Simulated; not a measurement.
Rg I, configuration [Rn] 5f14 6d10 7s1 (a chosen configuration; the ground configuration is not known).

Calculated with a radial shooting solver on a logarithmic mesh with Libxc functionals: Dirac Kohn-Sham, exchange-only B88, spin-unpolarised, spherical densities, point nucleus.

Energy parts (eV):
total: -1261036.00
kinetic: 1824509.00
electron-nucleus: -3517324.94
Hartree: 450525.78
exchange: -18745.85

Orbitals (lengths in bohr, moments of r in powers of bohr; r(max) is where P^2 peaks; r(90%) holds 90 % of the orbital's charge):
orbital  occ.  eigenvalue (eV)  r(90%)       <r>   <1/r>    r(max)
1s1/2       2        -188174.8  0.0189  0.009897   187.6  0.005326
2s1/2       2        -38065.62  0.0658   0.04070   49.95   0.03499
2p1/2       2        -36846.43  0.0558   0.03180   49.52   0.02306
2p3/2       4        -26487.95  0.0735   0.04509   28.44   0.03495
3s1/2       2        -10154.79   0.161    0.1080   17.40    0.1009
3p1/2       2        -9617.386   0.154    0.1002   17.19   0.09211
3p3/2       4        -7116.954   0.186    0.1239   11.57    0.1152
3d3/2       4        -6364.299   0.165    0.1056   11.47   0.08713
3d5/2       6        -5935.021   0.173    0.1121   10.64   0.09277
4s1/2       2        -2876.178   0.333    0.2320   7.361    0.2236
4p1/2       2        -2625.022   0.332    0.2282   7.209    0.2186
4p3/2       4        -1915.617   0.392    0.2716   5.301    0.2609
4d3/2       4        -1550.878   0.388    0.2631   5.133    0.2469
4d5/2       6        -1436.006   0.404    0.2746   4.835    0.2578
4f5/2       6        -956.9692   0.387    0.2540   4.621    0.2110
4f7/2       8        -923.3207   0.394    0.2594   4.509    0.2156
5s1/2       2        -732.4457   0.648    0.4602   3.381    0.4465
5p1/2       2        -623.2416   0.666    0.4694   3.252    0.4521
5p3/2       4        -421.8691   0.786    0.5553   2.514    0.5321
5d3/2       4        -270.2526   0.849    0.5889   2.309    0.5509
5d5/2       6        -241.8109   0.886    0.6149   2.185    0.5735
5f5/2       6         -64.2606    1.09    0.7238   1.800    0.6214
5f7/2       8         -58.4441    1.12    0.7417   1.752    0.6342
6s1/2       2        -125.3049    1.34    0.9499   1.484    0.8904
6p1/2       2         -87.3362    1.45     1.022   1.359    0.9401
6p3/2       4         -47.1002    1.82     1.267   1.036     1.140
6d3/2       4          -7.1871    2.73     1.772  0.7403     1.398
6d5/2       6          -4.4916    3.09     1.968  0.6690     1.494
7s1/2       1          -7.7334    3.84     2.587  0.4975     2.153
7p1/2       0          -1.7482    6.00     3.763  0.3462     2.748

The highest occupied level is 6d5/2 at -4.492 eV. Summed over all electrons, <r^2> = 80.04 bohr^2, which gives a Langevin (diamagnetic) susceptibility term of -63.4 x 10^-6 cm^3/mol.

The run behind this took 0.34 s of wall time on one thread (processor not recorded).
